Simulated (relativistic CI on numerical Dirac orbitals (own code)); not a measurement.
## Line list: Electric-dipole lines, No34+

Method of calculation: Dirac-Coulomb-Breit CI, orbitals from a KLI potential per configuration, QED by a radiative potential, unscaled Slater integrals (own radial code, finite nucleus).

Configurations in the expansion (outside the closed core [Kr] 4d10 4f14): 5s2.5p6, 5s2.5p5.5d, 5s2.5p5.5f, 5s.5p6.5d, 5s2.5p5.5g, 5s.5p6.5f, 5s2.5p5.6s, 5s.5p6.5g, 5p6.5d2, 5p5.5d3, 5p5.5d2.5f, 5p5.5d2.5g, 5p5.5d2.6s. Double excitations out of closed p, d and f shells are left out; levels of such configurations are missing from the list, as are those of other unlisted configurations, and high levels can miss mixing partners.

| λ vac (nm) | Lower | Upper | A (s⁻¹) | log gf | S velocity/length |
| --- | --- | --- | --- | --- | --- |
| 4.4002 | 5s2.5p6 1S_0 [1] | 5s2.5p5.5d 1P°_1 [11] | 4.25e+12 | 0.57 | 0.79 |
| 5.2276 | 5s2.5p5.5d 3P°_1 [3] | 5s.5p6.5d 3D_1 [22] | 1.52e+12 | 0.27 | 0.83 |
| 5.2415 | 5s2.5p5.5d 3F°_3 [4] | 5s.5p6.5d 3D_2 [23] | 1.70e+12 | 0.54 | 0.96 |
| 5.2597 | 5s2.5p5.5f 3G_5 [18] | 5s.5p6.5f 3F°_4 [44] | 1.54e+12 | 0.76 | 0.88 |
| 5.2633 | 5s2.5p5.5d 3F°_4 [6] | 5s.5p6.5d 3D_3 [26] | 1.53e+12 | 0.65 | 0.99 |
| 5.2639 | 5s2.5p5.5f 3G_4 [16] | 5s.5p6.5f 3F°_3 [43] | 1.56e+12 | 0.66 | 0.90 |
| 6.2963 | 5s2.5p5.5d 3F°_2 [10] | 5s2.5p5.5f 3G_3 [28] | 1.15e+12 | 0.68 | 0.96 |
| 6.3158 | 5s2.5p5.5d 3D°_2 [5] | 5s2.5p5.5f 3F_3 [17] | 8.90e+11 | 0.57 | 0.94 |
| 6.3436 | 5s2.5p5.5d 3F°_3 [4] | 5s2.5p5.5f 3G_4 [16] | 1.13e+12 | 0.79 | 0.99 |
| 6.8894 | 5s2.5p5.5d 3P°_2 [12] | 5s2.5p5.5f 3D_3 [30] | 1.07e+12 | 0.73 | 0.85 |
| 6.9249 | 5s.5p6.5d 3D_3 [26] | 5s.5p6.5f 3F°_4 [44] | 1.00e+12 | 0.81 | 0.91 |
| 6.9312 | 5s2.5p5.5d 3F°_4 [6] | 5s2.5p5.5f 3G_5 [18] | 9.62e+11 | 0.88 | 0.99 |
| 6.9445 | 5s2.5p5.5d 1D°_2 [7] | 5s2.5p5.5f 1F_3 [19] | 7.44e+11 | 0.58 | 0.90 |
| 6.9504 | 5s2.5p5.5d 3F°_3 [13] | 5s2.5p5.5f 3G_4 [31] | 9.60e+11 | 0.80 | 0.96 |
| 6.9673 | 5s2.5p5.5d 3D°_3 [8] | 5s2.5p5.5f 3F_4 [20] | 8.78e+11 | 0.76 | 0.94 |
| 7.1047 | 5s2.5p6 1S_0 [1] | 5s2.5p5.5d 1P°_1 [9] | 1.41e+12 | 0.51 | 0.69 |
| 7.4667 | 5s2.5p5.5f 3G_4 [16] | 5s2.5p5.5g 3H°_5 [35] | 7.64e+11 | 0.85 | 1.05 |
| 7.6809 | 5s2.5p5.5f 3G_5 [18] | 5s2.5p5.5g 3H°_6 [34] | 7.34e+11 | 0.93 | 1.06 |
| 7.6905 | 5s2.5p5.5f 3G_4 [31] | 5s2.5p5.5g 3H°_5 [47] | 7.35e+11 | 0.86 | 1.02 |
| 7.6993 | 5s2.5p5.5f 3F_4 [20] | 5s2.5p5.5g 3G°_5 [38] | 7.00e+11 | 0.84 | 1.00 |

Terms are leading LS components. Brackets give the number of a level in order of energy, since labels repeat. The list gives strong lines, with weight on those to low levels, among the lowest 200 of 1252 levels, so that lines to higher ones, which can be the strongest, are missing. Levels whose partners in the same complex of configurations lie outside the list can be far off, and so can their lines. Rates are taken at the computed energies, electric ones in the length gauge. A velocity-to-length ratio far from 1 marks an uncertain rate.

At this charge energies of transitions that change n are usually good to better than 1 %, and those within a shell (Δn = 0) to a few per cent.

LS names give the leading component of a level, which can be under half, so a name can repeat, a term be missing and a line seem to break the LS rules.

The run behind this needed 2.3 s of wall time on one thread of AMD EPYC 7R43 (Zen 3). The host was shared, so the time is rough.
